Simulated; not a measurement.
All-electron atom: Ac I in [Hg] 6p5 6d1 7s2 7p1 (not the ground configuration). Method: scalar-relativistic Kohn-Sham, revPBE, spin-polarised, spherical densities, point nucleus; open shells are filled with parallel spins first (spin-orbit coupling, left out, can overturn this in heavy ions); computed with a radial shooting solver on a logarithmic mesh with Libxc functionals.

Radial electron density D(r) = 4 pi r^2 rho(r):

| r (bohr) | D(r) (e/bohr) | spin D(r) |
|---|---|---|
| 0.0018 | 39.61 | -0.0000597 |
| 0.002112 | 47.71 | -0.0000595 |
| 0.002498 | 57.40 | -0.0000493 |
| 0.002955 | 68.18 | -0.0000205 |
| 0.003468 | 79.21 | 0.0000372 |
| 0.004102 | 91.15 | 0.000151 |
| 0.004814 | 102.2 | 0.000341 |
| 0.005695 | 112.7 | 0.000678 |
| 0.006736 | 121.0 | 0.00123 |
| 0.007905 | 125.9 | 0.00205 |
| 0.009352 | 127.3 | 0.00336 |
| 0.01106 | 124.9 | 0.00529 |
| 0.01298 | 120.1 | 0.00784 |
| 0.01536 | 114.7 | 0.0114 |
| 0.01817 | 112.0 | 0.0157 |
| 0.02132 | 115.2 | 0.0201 |
| 0.02522 | 126.0 | 0.0242 |
| 0.02983 | 143.3 | 0.0264 |
| 0.03501 | 160.5 | 0.0254 |
| 0.04141 | 172.0 | 0.0206 |
| 0.04899 | 170.7 | 0.0136 |
| 0.05749 | 158.2 | 0.00921 |
| 0.068 | 142.3 | 0.0132 |
| 0.08044 | 136.7 | 0.0292 |
| 0.0944 | 146.0 | 0.0494 |
| 0.1117 | 161.5 | 0.0589 |
| 0.131 | 163.9 | 0.0434 |
| 0.155 | 143.6 | 0.0109 |
| 0.1834 | 113.4 | 0.00156 |
| 0.2152 | 98.70 | 0.0429 |
| 0.2546 | 105.8 | 0.108 |
| 0.3011 | 116.7 | 0.116 |
| 0.3534 | 108.7 | 0.0495 |
| 0.418 | 81.18 | -0.00169 |
| 0.4945 | 53.61 | 0.0788 |
| 0.5803 | 40.03 | 0.231 |
| 0.6865 | 35.43 | 0.283 |
| 0.812 | 30.76 | 0.147 |
| 0.9529 | 23.29 | 0.0169 |
| 1.127 | 15.56 | 0.128 |
| 1.333 | 10.62 | 0.506 |
| 1.565 | 7.996 | 0.884 |
| 1.851 | 5.873 | 1.05 |
| 2.19 | 3.908 | 0.938 |
| 2.57 | 2.503 | 0.726 |
| 3.04 | 1.690 | 0.548 |
| 3.567 | 1.318 | 0.459 |
| 4.22 | 1.025 | 0.400 |
| 4.992 | 0.7020 | 0.322 |
| 5.858 | 0.4085 | 0.220 |
| 6.929 | 0.1902 | 0.121 |
| 8.197 | 0.07431 | 0.0551 |
| 9.619 | 0.02616 | 0.0221 |
| 11.38 | 0.007228 | 0.00668 |
| 13.46 | 0.001508 | 0.00146 |
| 15.8 | 0.0002420 | 0.000239 |

D(r) has 4 maxima, at r = 0.00913, 0.0445, 0.124, 0.308 bohr, and minima at 0.0182, 0.0785, 0.220 bohr, inside which lie 1.85, 10.89, 30.14 electrons.

The calculation behind this took 0.42 s (wall time) on one thread (processor not recorded).
